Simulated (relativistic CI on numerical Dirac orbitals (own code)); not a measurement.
**Inner-shell lines of No85+**

These numbers are calculated, not measured: Dirac-Coulomb-Breit CI, separate exchange-only KLI orbitals for each configuration, QED by a radiative potential, valence Slater integrals scaled by 0.85 (own radial code, finite nucleus).

Configuration list (outside the closed core 1s2 2p6): 2s2.3s2.3p5, 2s.3s2.3p6, 2s.3s2.3p5.4p, 2s2.3s.3p6, 2s.3s.3p6.4p. Levels of other configurations are missing.

The table holds the strongest lines. The upper levels have an inner-shell vacancy. Auger decay, open to those above the ionisation limit, is not computed, and radiative decays to configurations outside the model are missing too. Absolute energies can be off by a few tenths of a per cent, and at this charge the scaling can make term splittings too narrow, so close lines can change order. LS names give the leading component, which can be well under half, for lower levels too. Brackets number the levels in order of energy.

```csv
λ (Å),Upper,Lower,A (s⁻¹),gA (s⁻¹)
0.542416,2s.3s2.3p6 2S_1/2 [4],2s2.3s2.3p5 2P°_1/2 [2],2.93e+15,5.86e+15
0.503799,2s.3s2.3p6 2S_1/2 [4],2s2.3s2.3p5 2P°_3/2 [1],2.15e+15,4.30e+15
0.418042,2s.3s.3p6.4p 4P°_3/2 [19],2s2.3s.3p6 2S_1/2 [3],6.72e+14,2.69e+15
0.417934,2s.3s2.3p5.4p 4P_3/2 [5],2s2.3s2.3p5 2P°_3/2 [1],3.32e+14,1.33e+15
0.417926,2s.3s2.3p5.4p 2D_5/2 [6],2s2.3s2.3p5 2P°_3/2 [1],7.02e+14,4.21e+15
0.417813,2s.3s2.3p5.4p 2P_1/2 [7],2s2.3s2.3p5 2P°_3/2 [1],7.20e+14,1.44e+15
0.417785,2s.3s2.3p5.4p 2D_3/2 [8],2s2.3s2.3p5 2P°_3/2 [1],3.69e+14,1.48e+15
0.417514,2s.3s2.3p5.4p 2D_3/2 [16],2s2.3s2.3p5 2P°_1/2 [2],7.05e+14,2.82e+15
0.417277,2s.3s.3p6.4p 2P°_1/2 [21],2s2.3s.3p6 2S_1/2 [3],5.44e+14,1.09e+15
0.417123,2s.3s2.3p5.4p 4P_1/2 [18],2s2.3s2.3p5 2P°_1/2 [2],5.85e+14,1.17e+15
0.408437,2s.3s.3p6.4p 2P°_3/2 [27],2s2.3s.3p6 2S_1/2 [3],4.26e+14,1.70e+15
0.408396,2s.3s2.3p5.4p 2P_3/2 [10],2s2.3s2.3p5 2P°_3/2 [1],2.93e+14,1.17e+15
0.408395,2s.3s.3p6.4p 2P°_1/2 [28],2s2.3s.3p6 2S_1/2 [3],6.47e+14,1.29e+15
0.40833,2s.3s2.3p5.4p 2P_1/2 [11],2s2.3s2.3p5 2P°_3/2 [1],4.71e+14,9.41e+14
0.408325,2s.3s2.3p5.4p 2D_5/2 [12],2s2.3s2.3p5 2P°_3/2 [1],4.85e+14,2.91e+15
0.408265,2s.3s2.3p5.4p 2D_5/2 [13],2s2.3s2.3p5 2P°_3/2 [1],1.80e+14,1.08e+15
0.408192,2s.3s2.3p5.4p 2P_3/2 [14],2s2.3s2.3p5 2P°_3/2 [1],3.81e+14,1.52e+15
0.407926,2s.3s2.3p5.4p 2P_1/2 [24],2s2.3s2.3p5 2P°_1/2 [2],6.72e+14,1.34e+15
0.407879,2s.3s2.3p5.4p 2D_3/2 [25],2s2.3s2.3p5 2P°_1/2 [2],5.45e+14,2.18e+15
0.407736,2s.3s.3p6.4p 2P°_3/2 [29],2s2.3s.3p6 2S_1/2 [3],2.40e+14,9.59e+14
```

Run time: the run behind this took 0.39 s of wall time on one thread (processor not recorded).
